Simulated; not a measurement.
Values are calculated unless marked as measured or tabulated.
The niobium ion Nb3+, configuration [Ar] 3d10 4s1.75 4p6 4d2 5p0.25 (fractional occupations, a model configuration). Code: a radial shooting solver on a logarithmic mesh with Libxc functionals. Model: Dirac Kohn-Sham, PBE, spin-unpolarised, spherical densities, point nucleus; open shells fill j = l - 1/2 first.

Spin-orbit splittings of the eigenvalues, e(l+1/2) - e(l-1/2), with zeta = 2 splitting/(2l+1) and mean radii in bohr:

shell,occ.,splitting (eV),zeta (eV),<r> j=l-1/2,<r> j=l+1/2
2p,6,95.78,63.85,0.1346,0.1391
3p,6,15.52,10.35,0.4385,0.4489
3d,10,2.891,1.157,0.4306,0.4341
4p,6,2.223,1.482,1.247,1.274
4d,2,0.2436,0.09743,1.679,1.690
4f,0,0.001280,0.0003657,4.043,4.044
5p,0.25,0.3613,0.2409,3.189,3.241
5d,0,0.04627,0.01851,4.376,4.391

Cost: the calculation behind this needed 0.21 s on one thread (processor not recorded).
